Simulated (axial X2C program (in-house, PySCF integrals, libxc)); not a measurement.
# Spin–orbit effects along a row: molecules with Li (ions), MP2

All values come from calculations with an axial X2C code built on PySCF integrals, spin-free (one-electron X2C) or two-component (2c: spin–orbit coupling with atomic mean-field Coulomb and Gaunt terms, which also bring small scalar terms), in Dyall basis sets with cores contracted in-house; open shells are unrestricted.

Basis sets: At dyall-cv3z, Au dyall-cv3z, Ba dyall-cv3z, Cs dyall-cv3z, Hg dyall-cv3z, Li dyall-cv3z, Tl dyall-cv3z. Frozen shells (counts by l): LiCs⁺ Cs 4s3p2d, Li 1s, 9 electrons correlated; LiBa⁺ Ba 4s3p2d, Li 1s, 10 electrons correlated; LiAu⁺ Au 5s4p2d1f, Li 1s, 11 electrons correlated; LiHg⁺ Hg 5s4p2d1f, Li 1s, 12 electrons correlated; LiTl⁺ Tl 5s4p2d1f, Li 1s, 13 electrons correlated; LiAt⁺ At 5s4p3d1f, Li 1s, 7 electrons correlated. Where the outer core of a metal is frozen, bonds come out longer and ionisation energies lower. Frozen cores can differ along the series, which adds to the trend.

```
molecule   spin-free state  Re (Å)  ωe (cm⁻¹)  De (eV)  2c state  Re 2c (Å)  ωe 2c (cm⁻¹)  De 2c (eV)
   LiCs⁺  M_S = 1/2, Λ = 0   4.321      123.2     0.40   Ω = 1/2      4.320         123.3        0.40
   LiBa⁺    M_S = 0, Λ = 0   3.597      221.5     1.18     Ω = 0      3.596         221.6        1.18
   LiAu⁺                 ?       ?          ?        ?         ?          ?             ?           ?
   LiHg⁺    M_S = 0, Λ = 0   2.693      246.7     0.47     Ω = 0      2.692         247.0        0.47
   LiTl⁺  M_S = 1/2, Λ = 0   3.339      175.4     1.20   Ω = 1/2      3.238         170.9        0.78
   LiAt⁺  M_S = 1/2, Λ = 1   2.838      277.1     0.70   Ω = 3/2      2.861         271.9        0.75
```

Task: Estimate the 2c Re and ωe of LiAu⁺ as the mean of its neighbours in the table.

Result: Re ≈ 3.144 Å, ωe ≈ 234.3 cm⁻¹. The MP2 runs give the row below, so the estimate misses by 0.555 Å and -33.2 cm⁻¹.

```tsv
molecule	spin-free state	Re (Å)	ωe (cm⁻¹)	De (eV)	2c state	Re 2c (Å)	ωe 2c (cm⁻¹)	De 2c (eV)
LiAu⁺	M_S = 1/2, Λ = 0	2.592	265.0	0.51	Ω = 1/2	2.589	267.5	0.51
```

Fragments in 2c: Cs+ + Li, Ba+ + Li, Au + Li+, Hg + Li+, Tl + Li+, At + Li+. Each entry is the lowest single determinant of a limited PBE0 search at one distance. De goes to single-determinant-based atoms at the same level (for ions the charge split of lowest energy) and is withheld (n/a) where an atom does not fit its ground term or J level. Main or longest-lived isotopes. Where the atoms have a lower orbital projection than the molecule, De at mean-field level may be about a tenth of an eV too small.

Cost: 12 timed runs behind this (inputs of 2 atoms) took 3.3 to 11 s of wall time each (median 6.2 s), on one thread of Arm Neoverse V1 (where recorded). Some hosts were shared with other jobs.
